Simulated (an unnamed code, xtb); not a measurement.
One start relaxed at several levels (xtb for GFN2-xTB, else the unnamed code in def2-TZVP; correlated levels with the program's default frozen cores; the unnamed code runs restricted): Ge2F2, start arrangement: twisted.

```xyz
4

Ge     0.0462    -1.1638    -0.6554
Ge     0.7878     0.4084     0.9994
F     -0.2276    -0.3340    -2.1939
F     -0.6061     1.0892     1.8501
```
Charge 0, spin multiplicity 1.

MP2 started from a stationary point reached with PBE0-D3(BJ)/def2-TZVP. Bonds are judged by distance (1.2 times the sum of covalent radii, 1.32 for bridging hydrogen, 1.5 where pieces are held stiffly; atoms across a flat four-ring of two O, N, S or halogen bridges, and doubly bridged s-block atoms, are not joined).

```tsv
level	first stationary point	lowering from it (kcal/mol)	final structure	point group	F–Ge bonds (Å)	Ge–Ge bonds (Å)	lowest mode (cm⁻¹)	rough cost (core-s, shared machine)
GFN2-xTB	minimum	0.0	network as at the start; a twisted (dihedral 113°) chain F–Ge–Ge–F	C2	1.850	2.613	42	-
PBE0-D3(BJ)	minimum	0.0	three-dimensional, 5 bonds (2 F with 2 neighbours, 2 Ge with 3 neighbours)	C2v	2.009	2.429	153	200
MP2	minimum	0.0	three-dimensional, 5 bonds (2 F with 2 neighbours, 2 Ge with 3 neighbours)	C2v	2.002	2.410	163	300 (from a pre-relaxed start)
```
